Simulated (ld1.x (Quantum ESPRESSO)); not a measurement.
Building the TM potential for terbium (PBE, fully relativistic).

terbium, norm-conserving Troullier–Martins (Kleinman–Bylander form), made with ld1.x (Quantum ESPRESSO) 7.5 (PBE, fully relativistic). Core [Kr] 4d10, reference 4f9 5s2 5p6 5d0 6s1.5 6p0 (charge +0.5). Waves: 5p (bound): rc 1.65 bohr; 5d (bound, empty): rc 2.25 bohr; 4f (bound): rc 0.70 bohr; 5s (bound): rc 1.75 bohr. Local part: the s channel. Core correction: a·sin(br)/r model core, default radius (core density twice the valence density).

Open shells are filled in proportion to 2j + 1 (rel_dist='average').

Occupied shells without a wave of their own: 6s. They enter only through the test configuration that unscreens the potential, and ld1.x also counts them in the model core charge.

All-electron outer shells of the reference configuration (PBE, scalar-relativistic, ld1.x):

| shell | level (eV) | outermost node (bohr) | outermost maximum (bohr) |
| --- | --- | --- | --- |
| 4p | -283.38 | 0.28 | 0.53 |
| 4d | -149.94 | 0.26 | 0.55 |
| 5s | -50.54 | 0.64 | 1.18 |
| 5p | -27.88 | 0.69 | 1.35 |
| 6s | -6.14 | 1.60 | 3.41 |
| 4f | -6.05 | – | 0.56 |
| 5d | -3.99 | 0.78 | 2.07 |
| 6p | -3.19 | 1.94 | 4.48 |

Question: Does this generation succeed?

Answer: No. ld1.x (Quantum ESPRESSO) 7.5 stopped with "run_pseudo: Errors in PS-KS equation": the pseudo-atom solver did not find the valence states with the expected number of nodes, which is the usual sign of a ghost state.

The calculation behind this lasted 0.9 s of wall time on one thread (processor not recorded).
